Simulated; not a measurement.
Redistribution: C3H7Cl + C2H4FI → C3H7I + C2H4ClF

Species: C3H7Cl (2-chloropropane) `CC(C)Cl`, singlet; C2H4FI `CC(F)I`, singlet; C3H7I (2-iodopropane) `CC(C)I`, singlet; C2H4ClF (1-chloro-1-fluoroethane) `CC(F)Cl`, singlet. The partners trade Cl for I; both sit on C, so the bond types are kept.

Shapes, held fixed at every level: PBE0-D4/def2-TZVP. Programs: an electronic-structure code. The zero-point and thermal change to 298 K, harmonic and unscaled (PBE0-D4/def2-TZVP), is +0.1 kJ/mol.

(1) Estimate ΔH(298 K) of this reaction.

Answers

(1) The highest level, CCSD(T)/def2-TZVPP, gives ΔH(298 K) = -10.8 kJ/mol; the levels span -13.0 to -7.4. The column of differences is taken from that level and isn't an error. No measured value is set beside it here. For atoms past krypton def2 sets carry core potentials with scalar relativity. Correlated rows may include outer-core shells of I, which these sets cover unevenly. Core time is wall time times threads, on shared x86 and Arm servers, and rough.

```
               level                    kind  ΔH(298 K) (kJ/mol)  less CCSD(T)/def2-TZVPP core time (sum over the molecules)
         HF/def2-SVP            Hartree–Fock               -13.0                     -2.2                                  –
r2SCAN-D4/def2-TZVPP                meta-GGA                -7.4                     +3.4                               50 s
 BHLYP-D4/def2-TZVPP           global hybrid                -8.8                     +2.0                               36 s
  PBE0-D4/def2-TZVPP           global hybrid                -8.4                     +2.4                               28 s
  wB97X-V/def2-TZVPP  range-separated hybrid                -8.4                     +2.4                               80 s
    CCSD(T)/def2-SVP   coupled cluster or CI               -12.9                     -2.1                               52 s
       CCSD/def2-SVP   coupled cluster or CI               -12.9                     -2.1                                  –
  CCSD(T)/def2-TZVPP   coupled cluster or CI               -10.8                      0.0                             32 min
```

Wall time of the runs with 8 to 11 atoms in the input: PBE0-D4/def2-TZVPP single point (4 runs), 2.1 to 4.1 s each; BHLYP-D4/def2-TZVPP single point (4 runs), 2.4 to 4.9 s each; CCSD(T)/def2-SVP single point (4 runs), 2.5 to 7.5 s each; r2SCAN-D4/def2-TZVPP single point (4 runs), 3.5 to 7 s each; wB97X-V/def2-TZVPP single point (4 runs), 6 to 11 s each; PBE0-D4/def2-TZVP vibrational analysis (4 runs), 86 s to 3.4 min each; CCSD(T)/def2-TZVPP single point (4 runs), 43 s to 6.8 min each. They ran on 2 to 4 threads of Arm Neoverse V1 or Arm Neoverse V2 (where recorded). This isn't a like-for-like benchmark. Some hosts were shared with other jobs. The program was a development build.
